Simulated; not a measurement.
Reactions of AlClH3OSb, SMILES `[OH][AlH][SbH][Cl]`.

Computed with an electronic-structure code on PBE0-D4/def2-TZVP structures; ΔE is electronic, products minus reactants. CCSD(T)/CBS adds triple-zeta CCSD(T) − MP2 to the extrapolated MP2 energy (def2 sets, frozen cores). This one scheme is used for every species. Functionals use def2-TZVPP. B3LYP here is the variant with VWN-RPA as its local correlation; programs differ in this. Elements past krypton have def2 core potentials. For Sb outer-core shells are correlated without core-valence functions, which leaves a few kJ/mol of doubt a bond. Each species was taken in one conformer, which may not be the lowest.

```
                                                                       reaction  B3LYP-D4 (kJ/mol)  HF/CBS(def2) (kJ/mol)  ωB97M-V (kJ/mol)
        `[OH][AlH][SbH][Cl]` + `BO[SiH3]` → `B[O][AlH][OH]` + `[SiH3][SbH][Cl]`                -35                    -30               -31
                `[OH][AlH][SbH][Cl]` + `C=S` → `[OH][AlH][CH]=S` + `[Cl][SbH2]`                 51                     45                48
             `[OH][AlH][SbH][Cl]` + `[AlH3]` → `[Cl][SbH2]` + `[OH][AlH][AlH2]`                 61                     50                66
`[OH][AlH][SbH][Cl]` + `C#COC[SiH3]` → `C#CO[CH2][AlH][OH]` + `[SiH3][SbH][Cl]`                  1                     11                -6
     `[OH][AlH][SbH][Cl]` + `CB(F)C=O` → `C[B](F)[SbH][Cl]` + `O=[CH][AlH][OH]`                 60                     68                60
        `[OH][AlH][SbH][Cl]` + `N[SiH3]` → `[OH][AlH][NH][SiH3]` + `[Cl][SbH2]`                -43                    -57               -44
                 `[OH][AlH][SbH][Cl]` + `CC` → `C[CH2][AlH][OH]` + `[Cl][SbH2]`                 77                     74                73
`[OH][AlH][SbH][Cl]` + `C=C(F)[SiH3]` → `C=[C](F)[AlH][OH]` + `[SiH3][SbH][Cl]`                 14                     13                15
         `[OH][AlH][SbH][Cl]` + `[SiH3]S` → `[SiH3][SbH][Cl]` + `[OH][AlH][SH]`                -34                    -36               -32
```

(1) Give the CCSD(T)/CBS values in the same order. (Best estimate.)

Largest T1 diagnostic: 0.016, for `C=S`.

## Answers

(1) Computed: -31, 53, 61, -4, 61, -40, 79, 16, -34 kJ/mol.

Wall-clock times of runs on species here (4 to 11 atoms): PBE0-D4/def2-TZVPP single point (22 runs), 0.35 to 4.7 s each; B3LYP-D4/def2-TZVPP single point (22 runs), 0.5 to 7 s each; B97M-V/def2-TZVPP single point (22 runs), 1 to 13 s each; PBE0-D4/def2-TZVP relaxation (22 runs), 1.1 s to 3.2 min each; CCSD(T)/def2-TZVPP single point (22 runs), 0.85 s to 2.8 min each; PBE0-D4/def2-TZVP vibrational analysis (22 runs), 6 s to 2.8 min each. They ran on 2 to 4 threads of various AMD EPYC, Arm Neoverse and Intel Xeon processors (where recorded). Some hosts were shared, and the program was a development build.
